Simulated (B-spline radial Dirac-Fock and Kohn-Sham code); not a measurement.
# Characteristic X-ray lines: Lr²⁹⁺

System: the Lr²⁹⁺ ion, [Xe] 4f14 5d6.

The run's input, task.json:

```json
{"items": [{
  "Z": 103,
  "q": 29,
  "cfg": [[1, 0, 2], [2, 0, 2], [2, 1, 6], [3, 0, 2], [3, 1, 6], [3, 2, 10], [4, 0, 2], [4, 1, 6], [4, 2, 10], [4, 3, 14], [5, 0, 2], [5, 1, 6], [5, 2, 6]],
  "A": 266,
  "rrms": 5.9465,
  "do": ["binding"]
}]}
```

Launch: `python xray_run.py task.json out`

These are calculated numbers from a radial B-spline solver; the model is Dirac-Fock (average of configuration) total-energy differences with a finite nucleus, the Breit interaction including its frequency dependence, and self-energy and vacuum-polarisation corrections. A line energy is the difference of two single-hole energies; the list is a selection of electric-dipole transitions between resolved j subshells. The model has no electron correlation.

```csv
line,energy (eV),wavelength (Å)
Kβ2',151465.8,0.081856
Kβ2'',151013.0,0.082102
Kβ1,147093.9,0.084289
Kβ3,145479.9,0.085224
Kα1,130598.4,0.094935
Kα2,123853.7,0.10011
Lγ4,29892.0,0.41477
Lγ3,28601.5,0.43349
Lγ2,28148.7,0.44046
Lγ1,27942.6,0.44371
Lγ5,26947.2,0.46010
Lβ3,24229.6,0.51171
Lβ1,23930.1,0.51811
Lβ4,22615.6,0.54822
Lβ7,21925.1,0.56549
Lβ2,21277.4,0.58270
Lβ15,21197.9,0.58489
Lη,21173.8,0.58556
Lβ6,20202.5,0.61371
Lα1,17484.8,0.70910
Lα2,17185.4,0.72145
Lℓ,14429.1,0.85927
Mγ,4781.9,2.5928
Mβ,4526.2,2.7393
Mα1,4248.9,2.9180
Mα2,4226.8,2.9333
Mζ1,3382.6,3.6654
Mζ2,3229.2,3.8395
```
